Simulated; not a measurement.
Reactions of CH₅ClSiTe (`ClC[SiH2][TeH]`).

Isolated molecules relaxed with PBE0-D4/def2-TZVP; ΔE leaves out vibrations. CBS: MP2 limit from def2 TZ/QZ plus the TZ coupled-cluster correction, frozen cores. This one scheme is used for every species. DFT in def2-TZVPP. Elements past krypton have def2 core potentials. For Br, Ge, Se, Te outer-core shells are correlated without core-valence functions, which leaves a few kJ/mol of doubt a bond. Scalar relativity is left out up to krypton. Each species was taken in one conformer, which may not be the lowest.

```json
{"reaction": "`ClC[SiH2][TeH]` + HBr → `ClCBr` + `[SiH3][TeH]`", "CCSD/CBS(def2) (kJ/mol)": "65", "ωB97M-V (kJ/mol)": "64", "PBE0-D4 (kJ/mol)": "63", "MP2/CBS(def2) (kJ/mol)": "66", "CCSD(T)/CBS(def2) (kJ/mol)": "65"}
{"reaction": "`ClC[SiH2][TeH]` + HBr → `ClC[SiH2]Br` + H₂Te", "CCSD/CBS(def2) (kJ/mol)": "-30", "ωB97M-V (kJ/mol)": "-33", "PBE0-D4 (kJ/mol)": "-25", "MP2/CBS(def2) (kJ/mol)": "-25", "CCSD(T)/CBS(def2) (kJ/mol)": "-28"}
{"reaction": "`ClC[SiH2][TeH]` + CH₄ → `CC[SiH2][TeH]` + HCl", "CCSD/CBS(def2) (kJ/mol)": "-19", "ωB97M-V (kJ/mol)": "-17", "PBE0-D4 (kJ/mol)": "-18", "MP2/CBS(def2) (kJ/mol)": "-18", "CCSD(T)/CBS(def2) (kJ/mol)": "-18"}
{"reaction": "`ClC[SiH2][TeH]` + `NC[O][GeH3]` → `[GeH3][O]C[TeH]` + `N[SiH2]CCl`", "CCSD/CBS(def2) (kJ/mol)": "8", "ωB97M-V (kJ/mol)": "10", "PBE0-D4 (kJ/mol)": "20", "MP2/CBS(def2) (kJ/mol)": "7", "CCSD(T)/CBS(def2) (kJ/mol)": "7"}
{"reaction": "`ClC[SiH2][TeH]` + `C#C[SeH]` → `[SeH][SiH2][TeH]` + `C#CCCl`", "CCSD/CBS(def2) (kJ/mol)": "-80", "ωB97M-V (kJ/mol)": "-77", "PBE0-D4 (kJ/mol)": "-82", "MP2/CBS(def2) (kJ/mol)": "-80", "CCSD(T)/CBS(def2) (kJ/mol)": "-79"}
```

Largest T1 diagnostic: 0.012, for `[GeH3][O]C[TeH]`.

Wall times of runs on species here (2 to 12 atoms): PBE0-D4/def2-TZVPP single point (15 runs), 0.2 to 3.2 s each; wB97M-V/def2-TZVPP single point (15 runs), 0.8 to 12 s each; PBE0-D4/def2-TZVP relaxation (15 runs), 0.65 to 36 s each; PBE0-D4/def2-TZVP vibrational analysis (10 runs), 1.5 to 98 s each. They ran on 2 to 4 threads of various AMD EPYC, Arm Neoverse and Intel Xeon processors (where recorded). Some hosts were shared, so the times are rough. The program was a development build.
